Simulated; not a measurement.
`OC(F)S[SiH3]` + NH₃ → `NC(O)S[SiH3]` + H–F  (substitution at a C–F bond)

Isolated molecules relaxed with PBE0-D4/def2-TZVP; ΔE leaves out vibrations. CBS: MP2 limit from def2 TZ/QZ plus the TZ coupled-cluster correction, frozen cores. This one scheme is used for every species. Functionals use def2-TZVPP. B3LYP here is the variant with VWN-RPA as its local correlation; programs differ in this. Each species was taken in one conformer, which may not be the lowest.

`OC(F)S[SiH3]`:

Cartesian coordinates in Å:
```
O -1.437 0.904 -0.228
C -1.313 -0.416 0.083
F -2.378 -1.133 -0.392
S 0.172 -1.219 -0.634
Si 1.633 0.128 0.160
H -1.314 1.009 -1.180
H -1.306 -0.499 1.171
H 1.644 1.432 -0.547
H 1.369 0.353 1.604
H 2.932 -0.559 -0.037
```

NH₃:

Cartesian coordinates in Å:
```
N -0.172 -0.223 0.004
H -0.064 0.185 0.925
H 0.754 -0.470 -0.322
H -0.517 0.508 -0.606
```

`NC(O)S[SiH3]`:

Cartesian coordinates in Å:
```
N 2.027 -0.809 0.418
C 0.846 -0.035 0.242
O 0.737 0.394 -1.082
S -0.701 -0.971 0.629
Si -2.128 0.398 -0.175
H 1.954 -1.701 -0.057
H 2.233 -0.969 1.395
H 0.881 0.811 0.937
H 1.596 0.762 -1.322
H -1.791 1.779 0.257
H -2.222 0.347 -1.653
H -3.432 -0.006 0.411
```

H–F:

Cartesian coordinates in Å:
```
F -0.196 0.302 0.286
H 0.196 -0.302 -0.286
```

**Question.** Is it downhill or uphill in electronic energy at CCSD(T)/CBS, and by how much? (Estimate.)

**Answer.** Computed: Downhill: ΔE = -8.2 kJ/mol.

**Question.** What do these levels give: B3LYP-D4, ωB97M-V, r2SCAN, CCSD/def2-TZVPP, CCSD(T)/def2-TZVPP, HF/def2-QZVPP? (Estimate.)

**Answer.** The calculation gave: B3LYP-D4 2.1, ωB97M-V 2.4, r2SCAN 7.0, CCSD/def2-TZVPP -4.5, CCSD(T)/def2-TZVPP -5.5, HF/def2-QZVPP 8.8 kJ/mol.

Largest T1 diagnostic among the species: 0.012.

From PBE to PBE0 (25 % exact exchange), in def2-TZVPP and without D4, ΔE moves by −4.6 kJ/mol. In def2-TZVPP, CCSD(T) changes the Hartree–Fock value by −14.3 kJ/mol (the triples alone add −1.0 kJ/mol) and MP2 changes it by −21.9 kJ/mol. The D4 term adds −6.6 kJ/mol with B3LYP and −3.6 kJ/mol with PBE0; it sums over pairs of atoms, weighted by their polarisabilities, and B3LYP, whose exchange is more repulsive, gets the larger term.

Wall times of runs on species here (2 to 12 atoms): B97M-V/def2-TZVPP single point (3 runs), 0.45 to 10 s each; B3LYP-D4/def2-TZVPP single point (4 runs), 0.25 to 6.5 s each; wB97M-V/def2-TZVPP single point (4 runs), 0.55 to 15 s each; PBE0-D4/def2-TZVP vibrational analysis (3 runs), 1.2 s to 2.7 min each; PBE0-D4/def2-TZVP relaxation (4 runs), 0.76 to 50 s each; CCSD(T)/def2-TZVPP single point (4 runs), 0.25 s to 3.1 min each. They ran on 2 to 4 threads of various AMD EPYC, Arm Neoverse and Intel Xeon processors (where recorded). Some hosts were shared with other jobs. The program was a development build.
